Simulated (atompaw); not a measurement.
PBE PAW (atompaw) dataset for thorium (Th), scalar-relativistic all-electron reference.

Th, PAW, made with atompaw 4.2.0.5 (PBE, scalar-relativistic). Core [Xe] 4f14 5d10, reference 5f0 6s2 6p6 6d2 7s1.75 7p0.25. Waves: 6s (bound): rc 2.40 bohr; 7s (bound): rc 3.00 bohr; 6p (bound): rc 2.40 bohr; 7p (bound): rc 3.00 bohr; 6d (bound): rc 3.00 bohr; 6d channel at 0.15 Ry: rc 3.00 bohr; 5f (bound, empty): rc 1.85 bohr; 5f channel at 2.9 Ry: rc 1.85 bohr. Local part: troulliermartins scheme with l = 4 at 0 Ry, radius 2.55 bohr. Core correction: smooth core density matched at 2.80 bohr. Augmentation charge: sinc compensation charge, radius 2.30 bohr; PAW radius 3.00 bohr; waves and projectors: custom rrkj gramschmidtortho.

All-electron outer shells of the reference configuration (PBE, scalar-relativistic, ld1.x):

| shell | level (eV) | outermost node (bohr) | outermost maximum (bohr) |
| --- | --- | --- | --- |
| 5p | -190.91 | 0.42 | 0.73 |
| 5d | -91.24 | 0.44 | 0.83 |
| 6s | -46.23 | 0.81 | 1.42 |
| 6p | -23.67 | 0.93 | 1.67 |
| 7s | -4.63 | 1.82 | 3.49 |
| 5f | -4.14 | 0.46 | 1.15 |
| 6d | -3.36 | 1.12 | 2.43 |
| 7p | -1.42 | 2.27 | 4.89 |

Q: Estimate the cutoffs (Ry, on a coarse ladder) from which the occupation-weighted sum of valence levels, in a spherical-Bessel basis at the reference potential, stays within 10 and 1 mRy of its value at 400 Ry.

A: 15 Ry and 25 Ry. The cutoffs count occupied waves only; the empty 5f level needs 35 Ry at the loose tolerance.

Q: What does a ghost test show?

A: No extra level below or beside the all-electron valence levels (s, p, d, f tested). The logarithmic derivative shows an extra or strongly shifted pseudo pole above the reference energy (s near 0.79 Ry).

Q: Is the overlap operator S = 1 + Σ q|β⟩⟨β| positive definite (Bessel basis up to 400 Ry)?

A: Barely: its lowest eigenvalue is 0.020 (p channel).

Run time: the atompaw run behind this took 12 s on one thread (processor not recorded).
